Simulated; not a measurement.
Worked example: C3H7N + IO → C3H6N + HOI

Species: C3H7N `C=CCN`, singlet; IO, doublet; C3H6N `C=CC[NH]`, doublet; HOI (hypoiodous acid) `OI`, singlet. A radical takes H: the energy is the difference in strength between the N–H bond broken and the O–H bond made.

Shapes, held fixed at every level: PBE0-D4/def2-TZVP. Flexible molecules stand in one conformer, not always the lowest. Programs: an electronic-structure code. The zero-point and thermal change to 298 K, harmonic and unscaled (PBE0-D4/def2-TZVP), is -9.4 kJ/mol.

At CCSD(T)/def2-TZVPP; 1 Eh = 2625.50 kJ/mol:

| species | energy (Eh) |
| --- | --- |
| C3H7N | -172.948394 |
| IO | -372.170294 |
| C3H6N | -172.280724 |
| HOI | -372.835641 |

Q: Work out ΔH(298 K) of the reaction at this level.

A: 
1. Products less reactants: (-172.280724) + (-372.835641) − [(-172.948394) + (-372.170294)] = 0.002323 Eh = +6.1 kJ/mol.
2. With the thermal change: +6.1 + (-9.4) = -3.3 kJ/mol.

Other levels give -41.3 (MP2/def2-SVP) to -1.5 kJ/mol (PBE0-D4/def2-TZVPP). No measured value is set beside it here. Open shells run unrestricted unless RO is named. For atoms past krypton def2 sets carry core potentials with scalar relativity. Correlated rows may include outer-core shells of I, which these sets cover unevenly.

Time and hardware: 24 timed runs behind this (inputs of 2 to 11 atoms) took 0.4 to 97 s of wall time each (median 2.9 s), on 2 to 4 threads of various AMD EPYC, Arm Neoverse and Intel Xeon processors (where recorded). Some hosts were shared with other jobs. The program was a development build.
